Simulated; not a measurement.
C2H8O2Si can be A, `OC(O)C[SiH3]`, or B, `CC[SiH](O)O`.

Computed with an electronic-structure code on PBE0-D4/def2-TZVP structures; ΔE is electronic, products minus reactants. CBS: MP2 limit from def2 TZ/QZ plus the TZ coupled-cluster correction, frozen cores. Functionals use def2-TZVPP. Each species was taken in one conformer, which may not be the lowest.

A:

Z-matrix (Å, degrees):
```
C
O 1 1.405
C 1 1.517 2 106.7
O 1 1.398 2 111.5 3 123.9
H 1 1.097 2 110.5 3 -120.7
H 2 0.962 1 107.7 3 -178.2
Si 3 1.886 1 113.5 2 52.5
H 3 1.094 1 109.4 2 -68.3
H 3 1.093 1 108.7 2 174.8
H 4 0.965 1 107.9 2 -65.7
H 7 1.482 3 112.7 1 -78.5
H 7 1.487 3 109.1 1 160.5
H 7 1.493 3 110.1 1 43.0
```

B:

Z-matrix (Å, degrees):
```
C
C 1 1.527
H 1 1.093 2 111.6
H 1 1.092 2 111.1 3 120.4
H 1 1.094 2 111.4 3 -120.0
Si 2 1.859 1 113.7 3 179.2
H 2 1.096 1 110.7 3 57.7
H 2 1.097 1 110.2 3 -59.2
O 6 1.648 2 105.3 1 59.4
O 6 1.646 2 112.8 1 -177.9
H 6 1.485 2 112.8 1 -61.2
H 9 0.958 6 117.5 2 -173.1
H 10 0.958 6 117.5 2 -55.6
```

(1) Which is lower in electronic energy at CCSD(T)/CBS, and by how much? (Estimate.)

(2) Give E(B) − E(A) in kcal/mol with CCSD(T)/def2-SVP, MP2/def2-TZVPP, ωB97M-V, HF/def2-TZVPP, CCSD/def2-TZVPP, PBE0-D4, BLYP-D4. (An estimate is asked.)

(3) Does the order hold for the free energy at 298.15 K (harmonic terms from PBE0-D4)? (An estimate is asked.)

Largest T1 diagnostic: 0.011.

Answers

(1) The program gave: B, by 77.7 kcal/mol.

(2) The program gave: CCSD(T)/def2-SVP -63.4, MP2/def2-TZVPP -79.7, ωB97M-V -75.9, HF/def2-TZVPP -78.8, CCSD/def2-TZVPP -76.9, PBE0-D4 -73.5, BLYP-D4 -74.2. None reverses the order clearly.

(3) The program gave: Yes: G(B) − G(A) = -76.7 kcal/mol, for one conformer each.

Leaving LDA and LC-ωPBE aside and taking each functional with its dispersion term where it has one, the values, not all of them listed here, spread over 7.4 kcal/mol, from BHLYP-D4 to revPBE-D4. LDA lies +2.3 kcal/mol from PBE without D4. From BLYP to BHLYP (50 % exact exchange), in def2-TZVPP and without D4, E(B) − E(A) moves by −3.5 kcal/mol.

Wall-clock times of runs on species here (13 atoms): BLYP-D4/def2-TZVPP single point (2 runs), 2.4 to 2.6 s each; LC-wPBE/def2-TZVPP single point, 3.2 s; BHLYP-D4/def2-TZVPP single point (2 runs), 3.7 to 4.1 s each; B97M-V/def2-TZVPP single point (2 runs), 11 to 12 s each; PBE0-D4/def2-TZVP relaxation (2 runs), 31 to 37 s each; CCSD(T)/def2-TZVPP single point (2 runs), 4.7 to 5 min each. They ran on 4 threads of Arm Neoverse V1 (where recorded). Some hosts were shared with other jobs. The program was a development build.
